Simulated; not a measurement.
The same molecule with X = O, S, Se, Te. PBE0-D4/def2-TZVP geometries, multiplicity 1. Each molecule was computed in one conformer, which needn't be the lowest.

Elements past krypton have def2 core potentials. Scalar relativity is left out up to krypton. Spin–orbit coupling is left out; it splits and shifts lone-pair levels of the heavy atoms by tenths of an eV.

```tsv
X	molecule	mean X–C bond length / Å	mean X–Si bond length / Å	HOMO energy (B3LYP/def2-TZVPP) / eV	HOMO–LUMO gap (B3LYP/def2-TZVPP) / eV	HOMO energy (PBE/def2-TZVPP) / eV
S	`[SiH3]CS[SiH3]`	1.829	2.126	-6.66	6.30	-5.73
Se	`[SiH3]C[Se][SiH3]`	1.973	2.270	-6.40	5.77	-5.53
Te	`[SiH3]C[Te][SiH3]`	2.162	2.491	-5.99	4.82	-5.21
```

Q: Give the row for X = O, `[SiH3]CO[SiH3]`. (Best estimate.)

A: The calculation gave: 
```
X          molecule  mean X–C bond length / Å  mean X–Si bond length / Å  HOMO energy (B3LYP/def2-TZVPP) / eV  HOMO–LUMO gap (B3LYP/def2-TZVPP) / eV  HOMO energy (PBE/def2-TZVPP) / eV
O  `[SiH3]CO[SiH3]`                     1.420                      1.646                                -8.12                                   7.95                              -6.84
```

From O to Te the mean X–C bond length rises at each step, by 0.742 Å in all; the mean X–Si bond length rises at each step, by 0.845 Å in all; the HOMO energy (B3LYP/def2-TZVPP) rises at each step, by 2.13 eV in all; the HOMO–LUMO gap (B3LYP/def2-TZVPP) falls at each step, by 3.13 eV in all; the HOMO energy (PBE/def2-TZVPP) rises at each step, by 1.63 eV in all. Bonds lengthen as the atom grows down the group.

Positive LUMOs are unbound, so they and the gaps depend on the basis.

B3LYP here is the variant with VWN-RPA as its local correlation; programs differ in this.

Wall times of runs on species here (12 atoms): PBE0-D4/def2-TZVPP single point (4 runs), 2.5 to 4.4 s each; PBE0-D4/def2-TZVP relaxation (4 runs), 16 to 80 s each; PBE0-D4/def2-TZVP vibrational analysis (3 runs), 1.8 to 3 min each. They ran on 4 threads of AMD EPYC 7B13 or Arm Neoverse V2. The hosts were shared, so the times are rough. The program was a development build.
